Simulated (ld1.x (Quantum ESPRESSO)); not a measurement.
**Plane-wave convergence, TM semilocal potential for Tc**

* Element: technetium (Tc)
* Generator: ld1.x (Quantum ESPRESSO) 7.5
* Type: norm-conserving Troullier–Martins (semilocal form)
* Functional: revPBE
* Relativity: scalar-relativistic
* Frozen core: [Ar] 3d10
* Valence charge: 15
* Reference configuration: 4s2 4p6 4d5 5s1.75 5p0.25
* Partial waves: 4s (bound): rc 1.05 bohr; 4p (bound): rc 1.95 bohr; 4d (bound): rc 2.35 bohr
* Local potential: the d channel
* Core correction: none

Occupied shells without a wave of their own: 5p, 5s. They enter only through the test configuration that unscreens the potential.

The pseudo-atom Hamiltonian at the reference potential is diagonalised in spherical Bessel functions j_l(qr) that vanish at 20 bohr, with q² up to the cutoff. All-electron valence levels (Ry): 4s -5.4199, 5s -0.3842, 4p -3.3597, 5p -0.1139, 4d -0.5143.

Q: How do the lowest levels (Ry) of each channel move with the cutoff, and are there ghosts?

A:

```
cutoff (Ry)     s #1     s #2     p #1     p #2    p #3     d #1    d #2  Σ f·Δε (mRy)
          8  -4.3585  -0.2870  -2.5095  -0.0680  0.0417  -0.0313  0.0529        9831.7
         21  -4.9402  -0.3310  -3.3410  -0.1183  0.0261  -0.4539  0.0372        1476.9
         45  -5.3760  -0.3846  -3.3595  -0.1221  0.0252  -0.5142  0.0366          98.1
         80  -5.3980  -0.3868  -3.3597  -0.1222  0.0252  -0.5143  0.0366          48.4
        140  -5.4186  -0.3892  -3.3597  -0.1222  0.0252  -0.5143  0.0366           2.9
        260  -5.4200  -0.3893  -3.3597  -0.1222  0.0252  -0.5143  0.0366           0.1
        400  -5.4200  -0.3893  -3.3597  -0.1222  0.0252  -0.5143  0.0366           0.0
```

Result: no extra level below or beside the all-electron valence levels (s, p, d tested); the semilocal form is local in each channel, so this says nothing of the separable form that plane-wave codes build from it; 10 mRy is reached at 110 Ry and 1 mRy at 200 Ry.

Cost: the calculation behind this took 1.7 s of wall time on one thread (processor not recorded).
